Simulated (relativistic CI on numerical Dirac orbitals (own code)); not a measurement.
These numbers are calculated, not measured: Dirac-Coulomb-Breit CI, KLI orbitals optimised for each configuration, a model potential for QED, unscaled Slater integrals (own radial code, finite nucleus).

Configurations in the expansion (outside the closed core [Ar] 3d10 4s2): 4p⁶4d¹⁰4f¹⁴, 4p⁶4d¹⁰4f¹³5s, 4p⁶4d¹⁰4f¹²5s², 4p⁶4d¹⁰4f¹³5p, 4p⁶4d¹⁰4f¹²5s5p, 4p⁶4d¹⁰4f¹³5d, 4p⁶4d⁹4f¹⁴5s, 4p⁶4d¹⁰4f¹²5p², 4p⁶4d¹⁰4f¹²5s5d, 4p⁶4d⁹4f¹³5s², 4p⁶4d¹⁰4f¹³5f, 4p⁶4d¹⁰4f¹²5p5d, 4p⁶4d⁹4f¹³5s5p, 4p⁶4d⁹4f¹⁴5p, 4p⁶4d¹⁰4f¹³6s, 4p⁶4d¹⁰4f¹³5g, 4p⁶4d¹⁰4f¹²5d², 4p⁶4d⁹4f¹³5p², 4p⁶4d⁹4f¹³5s5d, 4p⁶4d⁸4f¹⁴5s², 4p⁶4d¹⁰4f¹³6p, 4p⁶4d⁹4f¹⁴5d, 4p⁵4d¹⁰4f¹³5s², 4p⁶4d¹⁰4f¹³6d, 4p⁵4d¹⁰4f¹⁴5s, 4p⁶4d⁹4f¹³5p5d, 4p⁶4d⁸4f¹⁴5s5p, 4p⁵4d¹⁰4f¹³5s5p, 4p⁶4d¹⁰4f¹³6f, 4p⁶4d⁹4f¹⁴5f, 4p⁶4d¹⁰4f¹³7s, 4p⁶4d⁹4f¹³5d², 4p⁶4d⁸4f¹⁴5p², 4p⁶4d⁸4f¹⁴5s5d, 4p⁵4d¹⁰4f¹⁴5p, 4p⁶4d⁹4f¹⁴6s. Levels of other configurations are missing.

At this charge energies of transitions that change n are usually good to better than 1 %, and those within a shell (Δn = 0) to a few per cent.

Outline of the computed level scheme of Sg XLVII. Lowest level of each configuration: 4p⁶4d¹⁰4f¹⁴ ¹S0 at 0.000 eV; 4p⁶4d¹⁰4f¹³5s ³F°4 at 336.836 eV; 4p⁶4d¹⁰4f¹³5p ³D3 at 437.094 eV; 4p⁶4d¹⁰4f¹²5s² ³H6 at 685.059 eV; 4p⁶4d¹⁰4f¹²5s5p ⁵G°6 at 774.018 eV; 4p⁶4d¹⁰4f¹³5d ³P°2 at 781.624 eV.

Some strong electric-dipole decays among the lowest 45 levels: 4p⁶4d¹⁰4f¹³5d ³H°5 → 4p⁶4d¹⁰4f¹³5p ³G4 (3.2e+12 s⁻¹); 4p⁶4d¹⁰4f¹³5d ³P°2 → 4p⁶4d¹⁰4f¹³5p ³D3 (2.8e+12 s⁻¹); 4p⁶4d¹⁰4f¹³5d ³F°3 → 4p⁶4d¹⁰4f¹³5p ³D3 (2.5e+12 s⁻¹); 4p⁶4d¹⁰4f¹³5p ³G5 → 4p⁶4d¹⁰4f¹³5s ³F°4 (1.9e+12 s⁻¹); 4p⁶4d¹⁰4f¹³5p ³G4 → 4p⁶4d¹⁰4f¹³5s ³F°3 (1.9e+12 s⁻¹); 4p⁶4d¹⁰4f¹³5d ³G°4 → 4p⁶4d¹⁰4f¹³5p ³G4 (1.9e+12 s⁻¹); 4p⁶4d¹⁰4f¹³5p ³D1 → 4p⁶4d¹⁰4f¹³5s ³F°2 (1.8e+12 s⁻¹); 4p⁶4d¹⁰4f¹³5p ¹D2 → 4p⁶4d¹⁰4f¹³5s ¹F°3 (1.8e+12 s⁻¹).

LS names give the leading component of a level, which can be under half, so a name can repeat, a term be missing and a line seem to break the LS rules.

Time and hardware: the run behind this took 7 s (wall time) on one thread (processor not recorded).
